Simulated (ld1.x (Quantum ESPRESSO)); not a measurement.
Configuration tests for Si (Z = 14) (TM)

Si (Z = 14), norm-conserving Troullier–Martins (Kleinman–Bylander form), made with ld1.x (Quantum ESPRESSO) 7.5 (PBE, scalar-relativistic). Core [Ne], reference 3s2 3p2. Waves: 3s (bound): rc 1.75 bohr; 3d channel at 0.05 Ry: rc 2.60 bohr; 3p (bound): rc 2.40 bohr. Local part: the p channel. Core correction: Bessel-smoothed model core inside 1.75 bohr.

Energies are relative to the spin-unpolarised reference configuration 3s2 3p2; without spin polarisation the order of configurations can differ from experiment. The frozen-core shift is the all-electron ΔE with the core orbitals held at their reference shape minus the fully relaxed ΔE.

```tsv
valence configuration	charge	ΔE all-electron (eV)	error AE − PS (meV)	frozen-core shift (meV)
3s2 3p1	+1	7.740	+0.9	+1.0
3s2 3p0	+2	23.733	+5.6	+10
3s1 3p0	+3	57.704	+60	+59
3s2 3p2.3	-0.3	-0.930	+0.1	0.0
3s1 3p3	0	6.814	-0.3	+1.0
3s0 3p4	0	13.778	+0.4	+3.7
3s2 3p1.5	+0.5	2.921	+0.1	+0.2
```

Timing: the calculation behind this took 1.1 s (wall time) on one thread (processor not recorded).
